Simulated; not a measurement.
Cost and result up the ladder for (ClGaNMe)3 ring (C3H9Cl3Ga3N3) (21 atoms). Total charge 0; singlet. Geometry: PBE-D4/def2-SVP.

```xyz
21

Ga    0.4412   -0.8317   -1.5673
Cl    1.0855   -1.7795   -3.4034
N     0.4927   -1.7887    0.0055
C     0.8789   -3.2066    0.0103
Ga    0.0618   -0.9263    1.5757
Cl    0.2774   -1.9797    3.4547
N    -0.4611    0.8404    1.5887
C    -0.8297    1.5043    2.8468
Ga   -0.4992    1.7585   -0.0076
Cl   -0.9674    3.8717   -0.0009
N    -0.0722    0.9368   -1.5997
C    -0.1323    1.6783   -2.8671
H    -0.0018   -3.8819   -0.0696
H     1.5498   -3.4426   -0.8417
H     1.4137   -3.4767    0.9448
H    -0.2439    1.1054    3.7012
H    -0.6444    2.5973    2.7927
H    -1.9055    1.3664    3.0947
H     0.6169    1.2979   -3.5923
H     0.0690    2.7586   -2.7110
H    -1.1295    1.5983   -3.3543
```

The program on 2 threads of AMD EPYC 7R13 on a shared host and a share (18 GiB) of an NVIDIA H100 80GB HBM3. Times are rough, and most runs start from the orbitals of an earlier one. r2SCAN0-D4/def2-TZVP serves as the yardstick here, not as an exact answer. Differences are given only for rows in sets of like size (and for xTB, whose basis is part of the method), since another set adds its own error. Binding counts from free atoms at the same level (Ga doublet, Cl doublet, N quartet, C triplet, H doublet; other spins of the atoms weren't run), without zero-point energy or a counterpoise term.

The 6-31G sets use Cartesian d functions. B3LYP takes the VWN-RPA correlation. Correlated methods freeze 48 core orbitals; core or outer-core shells of Ga are correlated, in sets that lack core-valence functions. The rows differ in basis, and correlated rows in double-zeta sets carry the largest basis error. Single mean-field runs in def2-TZVP are fitted with def2-universal-jkfit.

Correlated methods converge slowly with the basis, most of all in double-zeta sets.

```tsv
level	functions	wall time	binding energy per atom (eV)	difference from r2SCAN0-D4/def2-TZVP (eV)
B3LYP-D4/6-31G	198	4.5 s	3.65	–
HF/6-31G	198	5.5 s	2.44	–
PBE0-D4/def2-SVP	279	5.5 s	3.76	–
BHLYP-D4/def2-TZVP	495	7 s	3.57	-0.07
PBE-D4/def2-SVP	279	7.5 s	3.83	–
MP2/def2-TZVP	495	7.5 s	3.69	0.04
r2SCAN0-D4/def2-TZVP	495	9 s	3.65	0.00
r2SCANh-D4/def2-TZVP	495	9.5 s	3.68	0.04
PBE-D4/def2-TZVP (with forces)	495	11 s	3.79	0.14
r2SCAN-D4/def2-TZVP (with forces)	495	11 s	3.71	0.07
PBE0-D4/def2-TZVP	495	12 s	3.72	0.07
CCSD(T)/def2-SVP	279	21 s	3.51	–
```
